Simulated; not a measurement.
Results of a calculation; reference values are marked as such.
Cm III, 94 electrons, occupied as [Rn] 5f8 (the NIST ground configuration).

Level of theory: Dirac Kohn-Sham, BLYP, spin-unpolarised, spherical densities, finite nucleus; open shells are shared between the two j in proportion to 2j + 1; Fermi nuclear charge, rms radius 5.8153 fm (a radial shooting solver on a logarithmic mesh with Libxc functionals).

Energy parts (hartree):
| part | energy |
|---|---|
| total | -31340.1482 |
| kinetic | 39262.0249 |
| electron-nucleus | -81657.6392 |
| Hartree | 11574.8818 |
| exchange-correlation | -519.4157 |

Orbitals (lengths in bohr, moments of r in powers of bohr; <r^-3> diverges for s and p1/2; r(max) is where P^2 peaks):
| orbital | occ. | eigenvalue (hartree) | r(max) | <r^4> | <r^-3> | small-component weight |
|---|---|---|---|---|---|---|
| 1s1/2 | 2 | -4717.921 | 0.007511 | 1.560e-07 | - | 1.41e-01 |
| 2s1/2 | 2 | -896.0839 | 0.04546 | 0.00002069 | - | 3.35e-02 |
| 2p1/2 | 2 | -866.5180 | 0.03201 | 0.00001164 | - | 3.37e-02 |
| 2p3/2 | 4 | -692.3185 | 0.04148 | 0.00002368 | 41300 | 2.79e-02 |
| 3s1/2 | 2 | -229.6118 | 0.1286 | 0.0007343 | - | 1.16e-02 |
| 3p1/2 | 2 | -215.8711 | 0.1186 | 0.0006161 | - | 1.15e-02 |
| 3p3/2 | 4 | -175.2869 | 0.1373 | 0.001032 | 10440 | 9.85e-03 |
| 3d3/2 | 4 | -153.4150 | 0.1052 | 0.0006459 | 1866 | 9.74e-03 |
| 3d5/2 | 6 | -145.3834 | 0.1101 | 0.0007467 | 1399 | 9.33e-03 |
| 4s1/2 | 2 | -60.26457 | 0.2856 | 0.01458 | - | 4.27e-03 |
| 4p1/2 | 2 | -53.93860 | 0.2809 | 0.01465 | - | 4.17e-03 |
| 4p3/2 | 4 | -43.13095 | 0.3167 | 0.02328 | 2820 | 3.52e-03 |
| 4d3/2 | 4 | -33.04528 | 0.3038 | 0.02380 | 477.5 | 3.30e-03 |
| 4d5/2 | 6 | -31.08686 | 0.3139 | 0.02697 | 347.8 | 3.15e-03 |
| 4f5/2 | 6 | -17.80451 | 0.2642 | 0.02669 | 88.20 | 2.81e-03 |
| 4f7/2 | 8 | -17.27579 | 0.2686 | 0.02833 | 82.06 | 2.75e-03 |
| 5s1/2 | 2 | -13.97187 | 0.5865 | 0.2491 | - | 1.43e-03 |
| 5p1/2 | 2 | -11.42593 | 0.6005 | 0.2927 | - | 1.33e-03 |
| 5p3/2 | 4 | -8.73417 | 0.6732 | 0.4711 | 698.7 | 1.10e-03 |
| 5d3/2 | 4 | -4.99165 | 0.7194 | 0.7630 | 99.67 | 8.90e-04 |
| 5d5/2 | 6 | -4.59096 | 0.7428 | 0.8797 | 71.34 | 8.38e-04 |
| 6s1/2 | 2 | -2.42251 | 1.241 | 6.182 | - | 3.43e-04 |
| 6p1/2 | 2 | -1.68051 | 1.350 | 10.14 | - | 2.72e-04 |
| 6p3/2 | 4 | -1.26122 | 1.559 | 19.30 | 101.8 | 1.97e-04 |
| 5f5/2 | 3.42857 | -0.63539 | 0.9181 | 8.847 | 8.565 | 4.00e-04 |
| 5f7/2 | 4.57143 | -0.58704 | 0.9375 | 10.64 | 7.660 | 3.78e-04 |
| 7s1/2 | 0 | -0.55767 | 3.076 | 237.8 | - | 5.42e-05 |
| 6d3/2 | 0 | -0.50142 | 2.172 | 116.0 | 6.516 | 7.96e-05 |
| 6d5/2 | 0 | -0.47609 | 2.286 | 138.2 | 4.441 | 7.16e-05 |
| 7p1/2 | 0 | -0.41105 | 3.622 | 467.8 | - | 3.98e-05 |
| 7p3/2 | 0 | -0.35607 | 4.112 | 747.7 | 14.64 | 3.36e-05 |

The highest occupied level is 5f7/2 at -15.974 eV. For comparison, the ionisation energy in NIST's Atomic Spectra Database is 20.1 eV (semi-empirical). In exact Kohn-Sham theory the highest level is minus the ionisation energy, but local and semilocal functionals leave it too shallow, through self-interaction and a potential that decays too fast; potentials with the right tail come closer. The density falls to 0.001 e/bohr^3 at r = 3.70 bohr.

Beside tabulated values, note that spin-unpolarised runs miss the spin-polarisation part of the exchange energy of open shells.

The calculation behind this took 0.26 s of wall time on one thread (processor not recorded).
